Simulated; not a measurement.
Values are calculated unless marked as measured or tabulated.
Valence configurations of Np III (all share [Rn]). Code: a radial shooting solver on a logarithmic mesh with Libxc functionals. Model: scalar-relativistic Kohn-Sham, PBE, spin-polarised, spherical densities, finite nucleus; open shells are filled with parallel spins first (spin-orbit coupling, left out, can overturn this in heavy ions); Fermi nuclear charge, rms radius 5.7436 fm. Energies are relative to 5f5; eigenvalues in eV for spin up.

| valence | E (eV) | moment (Bohr magnetons) | e(5f) | e(6d) | e(7p) | e(7s) |
|---|---|---|---|---|---|---|
| 5f5 | 0.000 | 5 | -15.257 | - | - | - |
| 5f4 6d1 | 2.677 | 5 | -18.449 | -14.890 | - | - |
| 5f4.5 7p0.5 | 3.161 | 5 | -18.213 | - | -10.932 | - |
| 5f3 6d2 | 7.287 | 5 | -21.840 | -16.259 | - | - |
| 5f1 6d4 | 22.987 | 5 | -28.979 | -18.902 | - | - |
| 5f4 7p1 | 7.339 | 5 | -21.296 | - | -11.948 | - |
| 5f4 7s1 | 2.107 | 5 | -20.006 | - | - | -16.426 |
| 5f4.5 7s0.5 | 0.679 | 5 | -17.563 | - | - | -15.522 |
| 5f3 7s2 | 8.432 | 3 | -25.202 | - | - | -17.653 |
| 5f3 7s1.5 7p0.5 | 10.970 | 4 | -25.866 | - | -12.582 | -18.322 |

NIST lists [Rn] 5f5 as the ground configuration; this level of theory agrees among the configurations tried. The energies are those of spherical high-spin densities, not of single terms.

Timing: 10 timed runs behind this took 0.32 to 0.37 s of wall time each (median 0.34 s), on one thread (processor not recorded).
